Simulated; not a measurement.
Start from `[OH][GaH][CH2][SiH3]` and change one atom or group to get `[OH][GaH][CH2][AlH2]`.

PBE0-D4/def2-TZVP geometries, multiplicity 1. Each molecule was computed in one conformer, which needn't be the lowest.

Scalar relativity is left out up to krypton.

```csv
property,`[OH][GaH][CH2][SiH3]`
HOMO–LUMO gap (ωB97M-V/def2-TZVPP) / eV,10.98
HOMO–LUMO gap (PBE/def2-TZVPP) / eV,5.08
HOMO–LUMO gap (B3LYP/def2-TZVPP) / eV,6.63
HOMO energy (B3LYP/def2-TZVPP) / eV,-7.84
size of the dipole moment (ωB97M-V/def2-TZVPP) / D,1.99
LUMO energy (PBE/def2-TZVPP) / eV,-1.72
```

Problem. Give the same properties after the change, and the shifts. (Best estimate.)

Solution. The calculation gave: 
| property | `[OH][GaH][CH2][AlH2]` | shift |
| --- | --- | --- |
| HOMO–LUMO gap (ωB97M-V/def2-TZVPP) / eV | 9.97 | -1.01 |
| HOMO–LUMO gap (PBE/def2-TZVPP) / eV | 4.25 | -0.83 |
| HOMO–LUMO gap (B3LYP/def2-TZVPP) / eV | 5.76 | -0.87 |
| HOMO energy (B3LYP/def2-TZVPP) / eV | -7.64 | 0.20 |
| size of the dipole moment (ωB97M-V/def2-TZVPP) / D | 2.16 | 0.17 |
| LUMO energy (PBE/def2-TZVPP) / eV | -2.41 | -0.69 |

With PBE0 the HOMO rises by 0.19 eV and the LUMO falls by 0.73 eV, so the gap narrows by about 0.92 eV. PBE moves the HOMO by 0.14 eV and ωB97M-V by 0.20 eV. Dipoles are sizes alone; their direction can turn.

B3LYP here is the variant with VWN-RPA as its local correlation; programs differ in this.

Positive LUMOs are unbound, so they and the gaps depend on the basis.

Wall times of runs on species here (10 to 11 atoms): PBE0-D4/def2-TZVPP single point (2 runs), 3.4 to 5 s each; wB97M-V/def2-TZVPP single point (2 runs), 14 to 19 s each; PBE0-D4/def2-TZVP relaxation (2 runs), 98 s to 1.8 min each. They ran on 4 threads of Arm Neoverse N1 or Arm Neoverse V1. The hosts were shared, and the program was a development build.
